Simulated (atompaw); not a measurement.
**strontium (Sr): variants of one PAW (atompaw) potential**

Base potential:

Sr, PAW, made with atompaw 4.2.0.5 (PBE, scalar-relativistic). Core [Ar] 3d10 4s2, reference 4p6 4d0 5s1 5p0 (charge +1). Waves: 5s (bound): rc 3.00 bohr; 5s channel at 0.5 Ry: rc 3.00 bohr; 4p (bound): rc 1.75 bohr; 5p (bound, empty): rc 2.25 bohr; 4d (bound, empty): rc 2.45 bohr; 4d channel at 0.2 Ry: rc 3.00 bohr. Local part: troulliermartins scheme with l = 3 at 0 Ry, radius 2.00 bohr. Core correction: smooth core density matched at 1.70 bohr. Augmentation charge: besselshape compensation charge, radius 2.35 bohr; PAW radius 3.00 bohr; waves and projectors: custom rrkj vanderbiltortho.

Cutoffs, loose and tight: the cutoffs (Ry, on a coarse ladder) from which the occupation-weighted sum of valence levels, in a spherical-Bessel basis at the reference potential, stays within 10 and 1 mRy of its value at 400 Ry. They see the waves, projectors and local potential, not the compensation charge or the core. A dash means not determined.

A true bound ghost makes a file unfit for plane-wave use even where its test errors are small: the radial tests pick states by their node count and pass the ghost by.

```csv
change,outcome,"cutoff, loose","cutoff, tight",bound ghosts
base,generated,25 Ry,35 Ry,s
"augmentation sinc compensation charge, radius 2.35 bohr; PAW radius 3.00 bohr; waves and projectors: custom rrkj vanderbiltortho",generated,25 Ry,35 Ry,s
"all radii scaled by about 0.84 (s 2.52, p 1.48, d 2.06 bohr); local potential troulliermartins scheme with l = 3 at 0 Ry, radius 1.68 bohr; augmentation besselshape compensation charge, radius 1.98 bohr; PAW radius 2.52 bohr; waves and projectors: custom rrkj vanderbiltortho; core correction smooth core density matched at 1.44 bohr",failed: atompaw: The overlap operator has at least one negative eigenvalue!,–,–,–
wave 4d channel at 0.2 Ry: rc 3.00 bohr becomes 4d channel at 0.2 Ry: rc 2.14 bohr,generated,25 Ry,35 Ry,s
"local potential vpsmatchnc scheme with l = 3 at 0 Ry, radius 2.00 bohr",generated,25 Ry,30 Ry,s
"local potential troulliermartins scheme with l = 3 at 0 Ry, radius 2.06 bohr",generated,25 Ry,35 Ry,s
"augmentation besselshape compensation charge, radius 1.56 bohr; PAW radius 3.00 bohr; waves and projectors: custom rrkj vanderbiltortho","generated, no UPF (negative core plus compensation charge)",25 Ry,35 Ry,s
wave 4d (bound): rc 2.45 bohr becomes 4d (bound): rc 1.88 bohr,generated,25 Ry,35 Ry,s
"core [Kr], valence charge 2; reference 4d0 5s1.5 5p0; waves now 5s (bound): rc 3.00 bohr; 5s channel at 3.2 Ry: rc 3.00 bohr; 5p (bound): rc 3.00 bohr; 5p channel at 4.9 Ry: rc 3.00 bohr; 4d (bound): rc 3.00 bohr; 4d channel at 0.35 Ry: rc 2.80 bohr; local potential troulliermartins scheme with l = 3 at 0 Ry, radius 2.75 bohr; core correction smooth core density matched at 2.95 bohr; augmentation besselshape compensation charge, radius 2.30 bohr; PAW radius 3.00 bohr; waves and projectors: custom rrkj vanderbiltortho",failed: atompaw: The overlap operator has at least one negative eigenvalue!,–,–,–
reference 4p6 4d0 5s2 5p0,failed: atompaw: The overlap operator has at least one negative eigenvalue!,–,–,–
```

**Question.** What comes out with this change to the base: augmentation besselshape compensation charge, radius 2.35 bohr; PAW radius 3.00 bohr; waves and projectors: custom polynom vanderbiltortho?

**Answer.** outcome: generated; cutoff, loose: 18 Ry; cutoff, tight: 30 Ry; bound ghosts: s.

Time and hardware: 11 timed runs behind this (3 unconverged or failed) lasted 4 to 9 s of wall time each (median 8.2 s), on one thread (processor not recorded).
